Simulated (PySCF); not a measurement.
**Vertical excitation energies**

Compound: [W(CCH)(CO)5]-, C7HO5W (charge -1 and singlet state).
Cartesian coordinates in Å at the PBE0-D3(BJ)/def2-SVP level; atoms count from 1:
```
atom  x, y, z in Å
W1    -0.0001   -0.0018   -0.4007
C2    -0.0081   -0.0067    1.8075
C3    -0.0109   -0.0096    3.0370
H4    -0.0148   -0.0128    4.1113
C5     0.0049    0.0008   -2.4193
O6     0.0068    0.0009   -3.5818
C7     2.0546   -0.0178   -0.3301
O8     3.2053   -0.0260   -0.2879
C9    -2.0554    0.0144   -0.3411
O10   -3.2062    0.0232   -0.3053
C11    0.0170    2.0528   -0.3292
O12    0.0269    3.2034   -0.2854
C13   -0.0157   -2.0570   -0.3364
O14   -0.0238   -3.2076   -0.2956
```

Level of theory: PySCF 2.14.0, density-fitted response routines, TDDFT PBE0/def2-SVPD, vertical, gas phase, core orbitals frozen in the response, def2 core potentials past Kr. Spin–orbit coupling is left out.

```csv
state,E (eV),λ (nm),f,"main configurations (H = HOMO, L = LUMO)"
S1,3.05,406.0,0.0000,H-1/H→L+1/L+2 (≥80%)
S2,3.10,400.3,0.0000,H-1/H→L+1/L+2 (≥86%)
S3,3.19,388.3,0.0080,"H-1/H→L (88%), H-2→L+1/L+2 (9%)"
S4,3.19,388.3,0.0080,"H-1/H→L (88%), H-2→L+1/L+2 (9%)"
S5,3.23,384.0,0.0000,H-1/H→L+1/L+2 (≥88%)
S6,3.27,379.3,0.012,H-1/H→L+1/L+2 (≥79%)
S7,3.70,335.4,0.0006,"H-1/H→L+3 (≥66%), H-2→L+1/L+2 (≥22%)"
S8,3.70,335.4,0.0006,"H-1/H→L+3 (≥66%), H-2→L+1/L+2 (≥22%)"
S9,3.72,332.9,0.0000,H-2→L (98%)
```

Triplets (Tamm–Dancoff): T1 2.79 eV, H-1/H→L (≥85%), H-1/H→L+3 (≥9%); T2 2.80 eV, H-1/H→L (≥85%), H-1/H→L+3 (≥9%); T3 2.91 eV, H-1/H→L+1/L+2 (≥85%).

The lowest singlet comes at 406 nm (295 kJ/mol) in the visible; it is dark (f under 0.0005); its leading configuration is HOMO-1/HOMO→LUMO+1/LUMO+2 (≥80%). The strongest level in the table is S3/S4 at 3.19 eV (388 nm, f = 0.016 summed). S3/S4 and S7/S8 lie within about 0.01 eV of each other in each set; the point group C4v has degenerate representations, and within a degenerate level the listed configurations can mix freely. For S1 the Löwdin share of tungsten is 34% in HOMO and at most 13% in LUMO+1; for S3 the Löwdin share of tungsten is 34% in HOMO and at most 12% in LUMO. Orbital energies (eV): HOMO-3 -3.84, HOMO-2 -2.96, HOMO-1 -2.16, HOMO -2.16, LUMO 2.20, LUMO+1 2.29, LUMO+2 2.29. Weighted by f, the mean energy of these states is 3.24 eV. The listed states span 0.67 eV, and the widest gap between neighbours is 0.43 eV (S6 to S7). 5 computed singlets (S1 to S5) lie in the visible range (380 to 750 nm), the largest f among them at 388 nm, f = 0.0080; light of that wavelength is violet, and its complementary colour is yellow-green; a Tamm–Dancoff triplet lies at 444 nm, without intensity as long as spin–orbit coupling is left out. No detachment energy is given for this anion; states above it aren't bound, and a finite basis only mimics them. Orbitals of the list HOMO-3 to LUMO+2 that lie within 0.01 eV of each other are written together with a slash and their weights summed (≥ marks a lower bound); for degenerate orbitals outside that list single weights are arbitrary. Only the lowest 10 singlets were computed, as vertical energies without vibronic structure. The highest level found (4.21 eV, f 0.0000 so far) is left out, since the window may have cut off a degenerate partner.

The run took 4.2 min wall (with the writing of density and orbital grids) on one thread of an Arm Neoverse N1, on a shared host, and the process peaked at 1.5 GiB of memory.
